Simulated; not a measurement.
The numbers below are computed, except where a source is named.
Hs+, 107 electrons, occupied as [Rn] 5f14 6d5 7s2 (the NIST ground configuration). Level of theory: scalar-relativistic Kohn-Sham, LDA (Slater exchange, Perdew-Wang correlation), spin-polarised, spherical densities, point nucleus; open shells are filled with parallel spins first (spin-orbit coupling, left out, can overturn this in heavy ions); hard spherical wall at 12 bohr (a radial shooting solver on a logarithmic mesh with Libxc functionals).

Local quantities along the radius. ELF = 1/(1 + alpha^2) is the electron localisation function; alpha = (tau - tau_W)/tau_unif compares the Pauli kinetic energy density with that of the uniform gas (summed over spins); r v_xc is r times the local exchange-correlation potential of spin up (hartree bohr). tau is taken from the large components.

r (bohr)	ELF	alpha	r v_xc
0.001222	1.000	0.02108	-0.1856
0.001434	0.999	0.02448	-0.2057
0.001683	0.999	0.02886	-0.2274
0.001975	0.999	0.03458	-0.2505
0.002318	0.998	0.04224	-0.2750
0.00272	0.997	0.05274	-0.3004
0.003192	0.995	0.06750	-0.3266
0.003746	0.992	0.08883	-0.3529
0.004431	0.985	0.1225	-0.3801
0.0052	0.971	0.1721	-0.4048
0.006102	0.941	0.2496	-0.4277
0.007161	0.878	0.3721	-0.4482
0.008404	0.760	0.5617	-0.4665
0.009862	0.591	0.8327	-0.4838
0.01157	0.430	1.151	-0.5030
0.01358	0.343	1.385	-0.5287
0.01594	0.345	1.378	-0.5659
0.01885	0.439	1.130	-0.6196
0.02212	0.580	0.8509	-0.6818
0.02596	0.699	0.6566	-0.7471
0.03047	0.752	0.5742	-0.8062
0.03575	0.731	0.6073	-0.8507
0.04196	0.620	0.7831	-0.8779
0.04924	0.449	1.109	-0.8964
0.05778	0.350	1.364	-0.9285
0.06781	0.405	1.212	-0.9953
0.08021	0.576	0.8578	-1.095
0.09413	0.687	0.6742	-1.180
0.1105	0.667	0.7068	-1.223
0.1296	0.499	1.002	-1.222
0.1521	0.341	1.392	-1.226
0.1785	0.404	1.215	-1.298
0.2095	0.607	0.8042	-1.415
0.2458	0.705	0.6469	-1.490
0.2885	0.637	0.7550	-1.466
0.3413	0.398	1.231	-1.368
0.4005	0.296	1.542	-1.323
0.47	0.476	1.050	-1.390
0.5515	0.635	0.7587	-1.474
0.6472	0.619	0.7841	-1.492
0.7595	0.527	0.9465	-1.448
0.8913	0.464	1.075	-1.388
1.046	0.473	1.055	-1.344
1.227	0.509	0.9820	-1.310
1.452	0.511	0.9791	-1.267
1.704	0.480	1.042	-1.214
2	0.460	1.084	-1.149
2.346	0.470	1.063	-1.069
2.754	0.475	1.052	-0.9663
3.231	0.425	1.163	-0.8379
3.792	0.302	1.520	-0.6885
4.45	0.148	2.400	-0.5304
5.222	0.045	4.632	-0.3788
6.177	0.007	11.69	-0.2413
7.249	0.001	36.19	-0.1402
8.507	0.000	147.1	-0.07102

On this mesh the ELF has minima near r = 0.014, 0.058, 0.15, 0.40 bohr, which separate the shells, and maxima near 0.030 (0.75), 0.094 (0.69), 0.25 (0.70), 0.55 (0.63), 1.5 (0.51), 2.8 (0.47).

Self-consistent cycle (total energy in hartree, residual of the potential): 1: -42594.86920, 2e+01; 2: -42606.44493, 1e+01; 3: -42605.40502, 2e+00; 4: -42604.19519, 1e-01; 5: -42604.20024, 2e-01; 6: -42604.19618, 5e-03; 7: -42604.19772, 3e-04; 8: -42604.19772, 7e-04; 9: -42604.19774, 2e-04; 10: -42604.19774, 5e-05; 11: -42604.19774, 1e-05; 12: -42604.19774, 3e-07; 13: -42604.19774, 1e-08.

The calculation behind this took 0.39 s (wall time) on one thread (processor not recorded).
